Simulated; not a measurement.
Energy profile

The step: CH₆FNSi ([CH3][SiH]([NH2])[F]) → CH₅NSi ([CH3][SiH][NH]) + HF; bonds formed: F2–H4; bonds broken: Si1–F2, N3–H4 (atoms numbered as in the saddle structure below).

| atom | x (Å) | y (Å) | z (Å) |
| --- | --- | --- | --- |
| Si1 | -0.3770 | 0.5631 | -0.0231 |
| F2 | 1.9132 | 0.2582 | -0.6536 |
| N3 | -0.4211 | 0.3543 | -1.6212 |
| H4 | 1.2079 | 0.2125 | -1.3498 |
| H5 | -0.5418 | 1.8594 | 0.6914 |
| C6 | -0.2912 | -0.8727 | 1.1216 |
| H7 | -0.6507 | 1.1166 | -2.2433 |
| H8 | 0.4621 | -0.7018 | 1.8939 |
| H9 | -0.0444 | -1.7786 | 0.5672 |
| H10 | -1.2569 | -1.0111 | 1.6169 |

Electronic energies by CCSD(T) at an estimated basis limit (MP2 extrapolated from triple and quadruple zeta, plus CCSD(T) − MP2 in triple zeta), on PBE0-D4/def2-TZVP structures; CH₆FNSi, singlet; no counterpoise correction. Computed with an electronic-structure code (basis: def2-TZVPP and def2-QZVPP); correlated methods freeze the cores. Extrapolation: Hartree–Fock as exp(−7.88 √X), correlation as X^−2.97.

Q: Give the profile in kJ/mol, counted from the start structure. (An estimate is asked for; the value comes from the calculation.)

A: Computed:
```
                                                                                                         point  kJ/mol
                                                                                               start structure     0.0
                                                                                                        saddle   343.5
                                                                                                 end structure   311.1
separated: CH₅NSi (linked as [CH3][SiH][NH]; Si1, N3, H5, C6, H7, H8, H9, H10; singlet) + HF (F2, H4; singlet)   372.7
```

The T1 diagnostic stays at or below 0.016.

For scale, one of the runs: CCSD(T)/def2-TZVPP, 219 basis functions, launched by `dft run in.yaml --threads 4 --pin off --events-out ev --progress --plain --max-ram 9574MiB`. Hardware: 4 CPU threads of an Arm Neoverse V1, shared host. Wall time 70 s; peak host memory 3.4 GiB.
